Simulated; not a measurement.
Reactions of AlH6NOSi (`[NH2][Al]([OH])[SiH3]`).

Program: an electronic-structure code. Geometries: PBE0-D4/def2-TZVP. ΔE: electronic, gas phase. CCSD(T)/CBS adds triple-zeta CCSD(T) − MP2 to the extrapolated MP2 energy (def2 sets, frozen cores). This one scheme is used for every species. For Ga, Ge outer-core shells are correlated without core-valence functions, which leaves a few kJ/mol of doubt a bond. Scalar relativity is left out up to krypton. One conformer a species, not always the lowest.

```json
{"reaction": "`[NH2][Al]([OH])[SiH3]` + `[CH3][GaH][SH]` → `[NH2][Al]([OH])[SH]` + `[CH3][GaH][SiH3]`", "CCSD(T)/CBS(def2) (kcal/mol)": "?"}
{"reaction": "`[NH2][Al]([OH])[SiH3]` + `[NH2][Ge]([Cl])([Cl])[Cl]` → `[OH][Al]([SiH3])[Cl]` + `[NH2][Ge]([NH2])([Cl])[Cl]`", "CCSD(T)/CBS(def2) (kcal/mol)": "-9.1"}
{"reaction": "`[NH2][Al]([OH])[SiH3]` + `C=CC=S` → `C=C([SiH3])C=S` + `[NH2][AlH][OH]`", "CCSD(T)/CBS(def2) (kcal/mol)": "5.5"}
{"reaction": "`[NH2][Al]([OH])[SiH3]` + `C[SiH2]O` → `C[SiH](O)[SiH3]` + `[NH2][AlH][OH]`", "CCSD(T)/CBS(def2) (kcal/mol)": "?"}
{"reaction": "`[NH2][Al]([OH])[SiH3]` + `C[O][GeH]([Cl])[O]C` → `C[O][GeH]([Cl])[O][SiH3]` + `[CH3][Al]([NH2])[OH]`", "CCSD(T)/CBS(def2) (kcal/mol)": "-46.1"}
{"reaction": "`[NH2][Al]([OH])[SiH3]` + `COB(S)O[SiH3]` → `[SiH3]OB(S)O[SiH3]` + `[CH3][Al]([NH2])[OH]`", "CCSD(T)/CBS(def2) (kcal/mol)": "-40.9"}
{"reaction": "`[NH2][Al]([OH])[SiH3]` + `C=NC(F)O[SiH3]` → `C=[N][Al]([OH])[SiH3]` + `NC(F)O[SiH3]`", "CCSD(T)/CBS(def2) (kcal/mol)": "6.3"}
```

(1) Fill in the missing values. (Best estimate.)

Largest T1 diagnostic: 0.016, for `C=C([SiH3])C=S`.

## Answers

(1) The program gave: `[NH2][Al]([OH])[SiH3]` + `[CH3][GaH][SH]` → `[NH2][Al]([OH])[SH]` + `[CH3][GaH][SiH3]`: -2.3 kcal/mol; `[NH2][Al]([OH])[SiH3]` + `C[SiH2]O` → `C[SiH](O)[SiH3]` + `[NH2][AlH][OH]`: +3.4 kcal/mol.

Wall times of runs on species here (7 to 13 atoms): PBE0-D4/def2-TZVP relaxation (20 runs), 14 s to 2.2 min each on 2 to 4 threads, plus one NVIDIA H100 GPU for 4 of the runs; PBE0-D4/def2-TZVP vibrational analysis (13 runs), 40 s to 3.3 min each on 2 to 4 threads. They ran on various AMD EPYC, Arm Neoverse and Intel Xeon processors (where recorded). Some hosts and some GPUs were shared with other jobs. The program was a development build.
